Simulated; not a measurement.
Program: an electronic-structure code. Geometries: PBE0-D4/def2-TZVP. ΔE: electronic, gas phase. CCSD(T)/CBS adds triple-zeta CCSD(T) − MP2 to the extrapolated MP2 energy (def2 sets, frozen cores). This one scheme is used for every species. Functionals use def2-TZVPP. B3LYP here is the variant with VWN-RPA as its local correlation; programs differ in this. One conformer a species, not always the lowest.

Consider the hydrogenolysis of the Si–O bond: `O=CO[SiH2][SiH2]O` + H₂ → `O[SiH2][SiH3]` + `O=CO`.

`O=CO[SiH2][SiH2]O`:

Z-matrix (Å, degrees):
```
Si
Si 1 2.351
O 1 1.720 2 111.9
H 1 1.483 2 114.3 3 -114.9
H 1 1.486 2 112.6 3 119.7
O 2 1.642 1 111.2 3 -75.1
H 2 1.485 1 108.9 3 166.7
H 2 1.492 1 107.6 3 49.3
C 3 1.316 1 119.9 2 45.3
H 6 0.964 2 112.6 1 42.2
O 9 1.205 3 125.1 1 -1.9
H 9 1.099 3 111.8 1 178.2
```

H₂:

Z-matrix (Å, degrees):
```
H
H 1 0.746
```

`O[SiH2][SiH3]`:

```xyz
9

O     1.767   -0.329    1.030
Si    0.958    0.052   -0.362
Si   -1.371   -0.091   -0.111
H     1.579    0.195    1.810
H     1.300    1.429   -0.827
H     1.436   -0.920   -1.376
H    -2.045    0.314   -1.376
H    -1.827    0.823    0.974
H    -1.796   -1.474    0.237
```

`O=CO`:

```xyz
5

O     1.239    0.048    0.495
C     0.252    0.310   -0.122
O    -0.884   -0.391   -0.089
H     0.141    1.165   -0.804
H    -0.748   -1.132    0.520
```

```tsv
level	ΔE (kJ/mol)	difference from CCSD(T)/CBS
PBE-D4	63.5	-8.9
r2SCAN-D4	72.1	-0.3
PBE0-D4	62.5	-9.9
ωB97M-V	70.8	-1.6
PBE	54.1	-18.3
r2SCAN	69.4	-3.0
PBE0	54.2	-18.2
B3LYP	57.4	-15.0
HF/def2-TZVPP	54.1	-18.3
MP2/def2-TZVPP	75.0	2.6
SCS-MP2/def2-TZVPP	70.3	-2.1
CCSD/def2-TZVPP	63.7	-8.7
HF/def2-QZVPP	55.3	-17.1
MP2/def2-QZVPP	77.8	5.4
SCS-MP2/def2-QZVPP	72.7	0.3
HF/CBS(def2)	55.4	-17.0
CCSD(T)/CBS	72.4	0
```

Largest T1 diagnostic among the species: 0.016.

The D4 term adds +15.0 kJ/mol with B3LYP and +8.3 kJ/mol with PBE0; it sums over pairs of atoms, weighted by their polarisabilities, and B3LYP, whose exchange is more repulsive, gets the larger term. In def2-TZVPP, CCSD(T) changes the Hartree–Fock value by +14.2 kJ/mol (the triples alone add +4.5 kJ/mol) and MP2 changes it by +20.9 kJ/mol.

CCSD(T)/CBS has its own doubt, a few kJ/mol and more with outer-core shells, so smaller differences from it don't rank the levels.

Wall times of runs on species here (2 to 12 atoms): PBE-D4/def2-TZVPP single point (4 runs), 0.1 to 2.2 s each on 2 threads, plus one NVIDIA H100 GPU for one of the runs; CCSD(T)/def2-TZVPP single point (4 runs), 0.1 to 11 s each on 2 threads, plus one NVIDIA H100 GPU for 2 of the runs; MP2/def2-QZVPP single point (2 runs), 3.3 to 11 s each on 2 threads, plus one NVIDIA H100 GPU for one of the runs; CCSD(T)/def2-QZVPP single point (2 runs), 0.15 s to 8 min each on 2 threads. They ran on AMD EPYC or AMD EPYC 7R13 (where recorded). Some hosts and some GPUs were shared with other jobs. The program was a development build.
